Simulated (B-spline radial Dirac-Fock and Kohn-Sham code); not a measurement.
## Internal conversion coefficients of Ra at 437 keV

Z = 88 (radium), transition energy 437 keV. Calculated with a radial finite-basis atomic code, using a Dirac-Hartree-Slater potential of the neutral atom with a Latter tail (no hole, which puts coefficients of high multipoles low close above an edge), finite nucleus with surface currents. Subshells that would emit electrons below 1 keV are left out.

```tsv
subshell	electron energy (keV)	E1	E2	E3	E5	M2
K	333.08	0.0127	0.0329	0.0838	0.505	0.563
L1	417.76	0.00171	0.00550	0.0213	0.304	0.116
L2	418.52	0.000317	0.00771	0.0647	1.57	0.0183
L3	421.56	0.000200	0.00261	0.0154	0.301	0.00546
M1	432.18	0.000394	0.00133	0.00554	0.0887	0.0285
M2	432.51	8.12e-05	0.00205	0.0177	0.452	0.00496
M3	433.21	5.37e-05	0.000731	0.00438	0.0880	0.00156
M4	433.75	1.00e-06	9.18e-06	7.18e-05	0.0166	2.44e-05
M5	433.89	1.18e-06	4.94e-06	5.28e-05	0.00580	2.92e-06
N1	435.79	0.000105	0.000358	0.00152	0.0251	0.00772
N2	435.94	2.15e-05	0.000548	0.00475	0.123	0.00133
N3	436.12	1.42e-05	0.000195	0.00117	0.0237	0.000418
N4	436.36	2.96e-07	2.73e-06	2.14e-05	0.00502	7.30e-06
N5	436.40	3.48e-07	1.45e-06	1.57e-05	0.00175	8.59e-07
N6	436.70	8.06e-10	3.61e-09	2.61e-08	3.96e-06	2.81e-09
N7	436.70	1.23e-09	4.52e-09	1.74e-08	2.89e-06	2.46e-09
total		0.0156	0.0543	0.223	3.56	0.751
```

**Question.** For a pure E5 transition, what fraction of decays emits a photon?

**Answer.** 1/(1 + α) = 0.219 with the total α = 3.56; the total includes the outer subshells that are not listed.
